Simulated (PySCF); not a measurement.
NICS in isomers of C7H10OSSi.

Probes without a nucleus sit at each ring's centroid and 1 Å off its mean plane on both sides; NICS is minus the shielding there, NICSzz its component along the normal. Level: GIAO PBE0/pcSseg-1 (PySCF, non-relativistic, gas phase) on the GFN2-xTB geometries, one conformer each. Atom numbers follow the mapped SMILES.

Problem. Order these rings by mean NICS(1)zz, lowest (most negative) first (ppm).
A. ring C2–C3–C4–C7 in `[CH2:1]=[C:2]1[CH:3]=[C:4]([O:5][SiH3:6])/[C:7]1=[CH:8]\[S:9][CH3:10]`
B. ring C6–C7–C8–C9–O10 in `[CH3:1][C@@H:2]1[CH2:3][S:4][Si@@H:5]1[c:6]1[cH:7][cH:8][cH:9][o:10]1`
C. ring C2–C3–C4–C5–C7–C10 in `[CH3:1][c:2]1[cH:3][cH:4][c:5]([SH:6])[c:7]([O:8][SiH3:9])[cH:10]1`
D. ring Si6–O7–C8–C9–S10 in `[CH3:1][C:2]#[C:3]/[CH:4]=[CH:5]\[Si@H:6]1[O:7][CH2:8][CH2:9][S:10]1`
E. ring C3–C4–C5–S8–C9 in `[CH2:1]=[CH:2][c:3]1[cH:4][c:5]([O:6][CH3:7])[s:8][c:9]1[SiH3:10]`

Solution. B (-28.0), C (-24.2), E (-19.0), D (-4.7), A (2.8).

```csv
SMILES,ring,NICS(0),NICS(1),NICS(1)zz,HOMA,rms pucker (Å),ring atoms with four or more neighbours
C[C@@H]1CS[Si@@H]1c1ccco1,5-membered ring with O; formal bonds all aromatic,-11.8,-10.9,-28.0,0.50,0.00,0
Cc1ccc(S)c(O[SiH3])c1,6-membered carbocycle; formal bonds all aromatic,-9.1,-10.5,-24.2,0.99,0.00,0
C=Cc1cc(OC)sc1[SiH3],5-membered ring with S; formal bonds all aromatic,-10.6,-9.3,-19.0,0.73,0.00,0
CC#C/C=C\[Si@H]1OCCS1,"5-membered ring with O, S and Si; formal bonds all single",-8.6,-4.1,-4.7,–,0.17,3
C=C1C=C(O[SiH3])/C1=C\SC,"4-membered carbocycle; formal bonds 1 double, 3 single",-1.0,-2.9,2.8,-0.69,0.00,0
```

NICS(0) gives another order. The isotropic NICS(1) gives the same order. Over the 4 rings with a HOMA value its correlation coefficient with NICS(1)zz is -0.90. HOMA uses Krygowski's 1993 parameters; it is left out where a ring has a four-coordinate atom, a triple bond, no multiple bond or a kind of bond without parameters. NICS(1) and NICS(1)zz are means over the two faces.

Cost: 5 timed runs behind this (PBE0/pcSseg-1 NMR shielding; inputs of 20 atoms) needed 61 s to 1.9 min of wall time each (median 76 s), on one thread of Arm Neoverse N1 or Arm Neoverse V1. The hosts were shared, so the times are rough.
